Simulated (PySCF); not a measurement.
**Property card for Cu(NH3)Ph (`[NH3]->[Cu][c]1ccccc1`)**

Species: Cu(NH3)Ph, C6H8CuN (singlet state).
Bonds: Cu1–N2, Cu1–C6, C6–C7, C6–C11, C7–C8, C8–C9, C9–C10, C10–C11. Hydrogens: H3, H4, H5 on N2; H12 on C7; H13 on C8; H14 on C9; H15 on C10; H16 on C11.

**PBE0-D3(BJ)/def2-SVP geometry optimisation, gas phase (PySCF)**

```
Rotational constants A, B, C : 5.594, 0.714, 0.635 GHz
```

From PBE0/def2-SVPD ground state, ΔSCF and vertical TDDFT (core frozen in the response) (PySCF):

```
Dipole moment                                                     : 7.79 D
HOMO energy                                                       : -5.68 eV
LUMO energy                                                       : -0.80 eV
HOMO–LUMO gap                                                     : 4.88 eV
Lowest singlet excitation                                         : 3.99 eV (311 nm, f = 0.109)
Lowest triplet excitation (Tamm–Dancoff)                          : 3.50 eV
Static isotropic polarisability                                   : 109.2 au
Vertical ionisation energy                                        : 7.47 eV
Electronic spatial extent ⟨r²⟩ about the centre of nuclear charge : 1694 bohr²
```

**B3LYP/pcSseg-1 (pcSseg-2 on Cu) ground state and GIAO shieldings, non-relativistic (PySCF)**

```
13C chemical shifts (computed TMS as zero) by class : 163.2 (C6), 146.8 (C7/C11), 132.2 (C8/C10), 130.3 (C9) ppm
1H chemical shifts (computed TMS as zero) by class  : 7.43 (H12/H16), 6.94 (H13/H15), 6.94 (H14), 1.48 (H3/H4/H5) ppm
```

**PBE/pcJ-1 Cu:pcSseg-1 indirect spin-spin coupling, non-relativistic, gas phase; spin–dipole term left out for some pairs (PySCF)**

```
Largest of the computed one-bond spin–spin couplings (means over like bonds) : 13C–1H +150.0 (C9–H14), 13C–1H +148.9 (C7–H12 and 1 like it), 13C–1H +148.0 (C8–H13 and 1 like it), 15N–1H -62.3 (N2–H3 and 2 like it), 13C–13C +54.8 (C8–C9 and 1 like it), 13C–13C +51.7 (C7–C8 and 1 like it), 13C–13C +42.8 (C6–C7 and 1 like it) Hz
```

Monoisotopic mass (most abundant isotopes): 156.9953 u.

S1 lies 0.89 eV below the HOMO–LUMO gap; its leading configuration is HOMO→LUMO, weight 0.98. The largest Löwdin shares of the HOMO are 0.47 on Cu1, 0.28 on C6, 0.06 on C7 and 0.06 on C11. The principal polarisabilities are 71.5, 106.1 and 150.1 au; their mean is the isotropic value. With B = h/(8π²I), that is 505.379 GHz u Å² over I, the principal moments of inertia are 90.3, 707.6 and 795.3 u Å² (most abundant isotopes); the inertial defect Ic − Ia − Ib is -2.6 u Å² (zero for a rigid planar frame, negative otherwise). The largest Löwdin shares of the LUMO are 0.50 on Cu1, 0.12 on N2, 0.11 on H5 and 0.11 on H3.

For the NMR shielding job (B3LYP/pcSseg-1 (pcSseg-2 on Cu)), on Intel Xeon 6975P-C, one thread, no GPU, shared host with 192 logical CPUs at a one-minute load of 21, this took 30 s and 1.4 GiB of memory at its peak.
